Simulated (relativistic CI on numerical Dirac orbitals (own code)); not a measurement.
Slater and spin-orbit integrals, Rn X

Computed by Dirac-Coulomb-Breit CI, orbitals from a KLI potential per configuration, a model potential for QED, unscaled Slater integrals (own radial code, finite nucleus).

Slater integrals F^k, G^k are unscaled and averaged over j, outside the closed core [Kr] 4d10 4f14; ζ comes from projecting the Hamiltonian with its Breit term on Σ l·s of the shell.

- 5s2 5p6 5d9: ζ(5d) = 14970 cm⁻¹; <r>(5d) = 1.021, <r^2>(5d) = 1.177 (bohr units).
- 5s2 5p6 5d8 6s: F^2(5d,5d) = 103970, F^4(5d,5d) = 70828, ζ(5d) = 15345, G^2(5d,6s) = 27800 cm⁻¹; <r>(5d) = 1.014, <r^2>(5d) = 1.162, <r>(6s) = 1.562, <r^2>(6s) = 2.706 (bohr units).
- 5s2 5p6 5d8 5f: F^2(5d,5d) = 103870, F^4(5d,5d) = 70750, ζ(5d) = 15291, F^2(5d,5f) = 76741, F^4(5d,5f) = 49469, G^1(5d,5f) = 89602, G^3(5d,5f) = 55700, G^5(5d,5f) = 39837, ζ(5f) = 782.69 cm⁻¹; <r>(5d) = 1.015, <r^2>(5d) = 1.164, <r>(5f) = 1.425, <r^2>(5f) = 2.323 (bohr units).

(1) Give the Racah parameters of the d shell in 5s2 5p6 5d8 6s.

In this model ζ of a weakly bound d, f or g electron outside closed shells comes out too small, for d by up to a factor of two or three and at times with the wrong sign; that of an outer p electron is too small as well.

Averages of the first 10 configurations, taken without configuration mixing, which lowers the lowest level and can move excited configurations by several eV; other configurations of the list can lie among them:

| Configuration | Parity | States | Average energy above the lowest level (eV) |
| --- | --- | --- | --- |
| 5s2 5p6 5d9 | even | 10 | 2.7 |
| 5s2 5p6 5d8 6s | even | 90 | 44.8 |
| 5s2 5p6 5d8 5f | odd | 630 | 80.7 |
| 5s2 5p5 5d10 | odd | 6 | 98.1 |
| 5s2 5p6 5d8 6p | odd | 270 | 66.7 |
| 5s2 5p6 5d8 5g | even | 810 | 123.6 |
| 5s2 5p6 5d7 6s 6p | odd | 1440 | 110.6 |
| 5s2 5p6 5d7 5f 6s | odd | 3360 | 124.9 |
| 5s2 5p6 5d8 6d | even | 450 | 93.6 |
| 5s 5p6 5d10 | even | 2 | 174.1 |

## Answers

(1) B = F²/49 − 5F⁴/441 = 1319 cm⁻¹ and C = 35F⁴/441 = 5621 cm⁻¹.

Cost: the run behind this took 3.9 s on one thread of Arm Neoverse N1. The host was shared with other jobs.
